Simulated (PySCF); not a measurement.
Unknown compound

The spectra below were simulated for a compound C5H4F4O2.

1H NMR (500 MHz, computed): δ 6.64 (m, 1H), 6.63 (m, 1H), 6.28 (br s, 1H), 5.36 (br s, 1H).

13C{1H} NMR (computed): δ 189.4, 158.7, 122.3, 117.1, 111.0.

Level of theory: GFN2-xTB geometry, σ from GIAO-PBE0/pcSseg-1, in PySCF 2.14.0 with density-fitted response routines (no solvent model, no relativistic terms, rapidly exchanging positions averaged, a single conformation).

Chemical shifts δ = σref − σ; 1H (σ = 31.72 ppm), 13C (σ = 186.93 ppm) against TMS, all at this level.

Choose the structure that fits.
A. O=C1CO[C@@H]1[C@H](F)C(F)(F)F
B. F[C@@H]1C=CO[C@@H]1OC(F)(F)F
C. C=C(OC(F)F)C(=O)C(F)F
D. F[C@@H]1C=C(OC(F)(F)F)OC1
E. F/C=C/O/C=C(/F)OC(F)F
F. F/C=C/O/C=C(\F)OC(F)F

## Answers

C. 

1. The formula gives 2 degrees of unsaturation (no ring in the answer).
2. 5 carbon signals for 5 carbons: no two carbons are equivalent.
3. Carbon types of the structure: 2 × C, 2 × CH, 1 × CH2, which accounts for all hydrogens.
4. δC 189.4: ketone carbonyl carbon; the double bond to the heteroatom, with no lone-pair donor beside it, deshields it most.
5. δC 158.7: alkene carbon bearing oxygen; an sp2 carbon further deshielded by the attached heteroatom.
6. δC 122.3: sp3 CH bonded to 2 F and O; 3 electronegative neighbours deshield it.
7. δC 117.1: sp3 CH bonded to 2 F, α to a carbonyl; 2 electronegative neighbours deshield it.
8. δC 111.0: β carbon of a C=C–C=O unit.

The others: F/C=C/O/C=C(\F)OC(F)F has carbons computed at 158.0, 151.9, 145.1, 124.6, 121.5, with a different DEPT pattern; F[C@@H]1C=C(OC(F)(F)F)OC1 has carbons computed at 169.1, 128.9, 98.1, 81.8, 78.8; F[C@@H]1C=CO[C@@H]1OC(F)(F)F has carbons computed at 158.0, 130.9, 108.1, 100.0, 97.5, with a different DEPT pattern; O=C1CO[C@@H]1[C@H](F)C(F)(F)F has carbons computed at 202.7, 130.6, 104.0, 95.0, 94.2; F/C=C/O/C=C(/F)OC(F)F has carbons computed at 158.7, 152.1, 145.0, 125.4, 120.8, with a different DEPT pattern.

Splittings by 19F in the carbon and heteronuclear signals aren't shown, as no couplings were computed. Shifts are as computed. Against solution values, carbons near 30 ppm lie about +3 ppm off and those near 130 ppm about +5 ppm. Of 1309 compounds with measured shifts, 239 miss one by over three times the rms of a fit or turn the order of signals round; such compounds aren't used in these exercises. No couplings were computed; multiplicities are counted from neighbouring protons, with m where these are inequivalent, close in shift, in a saturated or five-membered ring or joined by F or P, and br s for small geminal =CH2 splittings.

Cost: 6 timed runs behind this (PBE0/pcSseg-1 NMR shielding; inputs of 15 atoms) took 34 to 69 s of wall time each (median 59 s), on one thread of Arm Neoverse N1 or Arm Neoverse V1 (where recorded). Some hosts were shared, so the times are rough.
